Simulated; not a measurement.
The cluster Ti₂C₂. Total charge 0; singlet. Geometry PBE0-D4/def2-SVP.

```tsv
atom	x (Å)	y (Å)	z (Å)
Ti1	0.327	1.871	-1.413
Ti2	0.067	0.386	-0.292
C3	-0.808	-1.167	0.661
C4	0.413	-1.090	1.044
```

The 6-31G sets use Cartesian d functions. B3LYP takes the VWN-RPA correlation. The restricted singlet is unstable towards broken spin symmetry at other levels; at PBE-D4/def2-SVP, r2SCAN-D4/def2-TZVPD, B3LYP-D4/6-31G, PBE0-D4/def2-SVP and others this wasn't settled. At PBE0-D4/def2-TZVP a quintet of charge 0 lies 2.56 eV below the restricted singlet, each at its own geometry. The structure comes from a short search, and lower isomers may exist.

Question: Estimate the orbital energies around the gap (eV) with PBE-D4/def2-SVP, r2SCAN-D4/def2-TZVPD, B3LYP-D4/6-31G, PBE0-D4/def2-SVP, PBE0-D4/def2-TZVPD.

Answer: 
```csv
orbital,PBE-D4/def2-SVP,r2SCAN-D4/def2-TZVPD,B3LYP-D4/6-31G,PBE0-D4/def2-SVP,PBE0-D4/def2-TZVPD
HOMO−13,-39.25,-40.96,-42.92,-43.41,-43.40
HOMO−12,-38.26,-39.76,-41.52,-42.02,-42.02
HOMO−11,-38.08,-39.56,-41.44,-41.93,-41.92
HOMO−10,-37.40,-38.87,-40.70,-41.20,-41.19
HOMO−9,-37.29,-38.73,-40.63,-41.11,-41.09
HOMO−8,-35.12,-36.72,-38.55,-38.94,-38.94
HOMO−7,-17.34,-18.57,-19.98,-19.65,-19.88
HOMO−6,-8.25,-8.99,-9.51,-9.72,-9.94
HOMO−5,-7.01,-7.30,-7.95,-8.16,-8.19
HOMO−4,-6.82,-7.17,-7.92,-8.04,-8.09
HOMO−3,-5.77,-6.05,-6.82,-7.02,-7.11
HOMO−2,-5.59,-6.03,-6.72,-6.87,-6.93
HOMO−1,-5.20,-5.57,-6.34,-6.52,-6.57
HOMO,-4.86,-5.09,-5.61,-5.74,-5.83
LUMO,-4.46,-4.58,-3.50,-3.26,-3.47
LUMO+1,-4.39,-4.54,-3.42,-3.24,-3.44
LUMO+2,-3.87,-3.84,-3.39,-3.20,-3.30
LUMO+3,-2.85,-2.78,-2.05,-1.53,-1.92
LUMO+4,-2.73,-2.73,-2.04,-1.49,-1.89
LUMO+5,-1.95,-2.29,-1.83,-1.35,-1.63
```

Wall-clock times with 4 atoms in the input: PBE-D4/def2-SVP single point, 3 s; B3LYP-D4/6-31G single point, 3.8 s; PBE0-D4/def2-SVP single point, 4.1 s; PBE0-D4/def2-TZVPD single point, 8 s; r2SCAN-D4/def2-TZVPD single point, 12 s. They ran on 2 threads of Arm Neoverse V1. Launch command: `dft run in.yaml --threads 2 --pin off --events-out ev --progress --plain --max-ram 4352MiB`. Each time covers all that its run computed. The hosts were shared with other jobs. The program was a development build.
